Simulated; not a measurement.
C3H7O (SMILES CC(C)=[OH+]), charge +1, singlet, at a GFN2-xTB geometry. Base run: CCSD(T)/def2-SV(P).

The input:
Input:
```yaml
crystal:
  periodic: [false, false, false]
  atoms:
    - {symbol: O, position_ang: [-0.12196456, -0.11943116, 1.32799784]}
    - {symbol: C, position_ang: [-0.00798184, -0.01099008, 0.06880575]}
    - {symbol: C, position_ang: [0.07373480, 1.28361169, -0.60229975]}
    - {symbol: C, position_ang: [0.04849087, -1.25339967, -0.69585394]}
    - {symbol: H, position_ang: [-0.32280816, 2.10426178, -0.00494255]}
    - {symbol: H, position_ang: [0.33273813, -2.09663446, -0.06823236]}
    - {symbol: H, position_ang: [-0.40234208, 1.26246429, -1.58195675]}
    - {symbol: H, position_ang: [1.13051027, 1.50223461, -0.79778580]}
    - {symbol: H, position_ang: [0.69259699, -1.16845430, -1.56935464]}
    - {symbol: H, position_ang: [-0.95587967, -1.46687807, -1.07995797]}
    - {symbol: H, position_ang: [-0.18456204, 0.70312382, 1.85433503]}
basis:
  gaussian:
    orbitals: def2-SV_P_.json
total_charge: 1
magnetization: {spin_polarized: false}
correlation: {method: ccsd_t}
```
The basis file holds def2-SV(P) in the JSON format of the Basis Set Exchange.

Variants of this job, named by their change:

| change | ΔE vs base (kcal/mol) | MP2 correlation (Eh) | CC correlation without the perturbative part (Eh) | basis functions |
|---|---|---|---|---|
| base | 0.000 | -0.54439 | -0.58771 | 70 |
| method = bccd_t | -0.083 | -0.54439 | -0.58641 | 70 |
| method = bccd | (withheld) | -0.54439 | -0.58641 | 70 |
| method = ccsd | (withheld) | -0.54439 | -0.58771 | 70 |
| method = rpa | (withheld) | - | - | 70 |
| fitting = cc-pVTZ-JKFIT (mean field), cc-pVTZ-RIFIT (correlation) | 0.040 | -0.54434 | -0.58768 | 70 |
| electrons = all | -5.87 | -0.55434 | -0.59691 | 70 |
| diis_vectors = 2 | 0.000 | -0.54439 | -0.58771 | 70 |
| lower_state_search = off | 0.000 | -0.54439 | -0.58771 | 70 |
| diis_vectors = 4 | 0.000 | -0.54439 | -0.58771 | 70 |

### Question
Complete the blanks.

### Answer

- method = bccd, ΔE vs base (kcal/mol): 10.90
- method = ccsd, ΔE vs base (kcal/mol): 10.08
- method = rpa, ΔE vs base (kcal/mol): -12.15
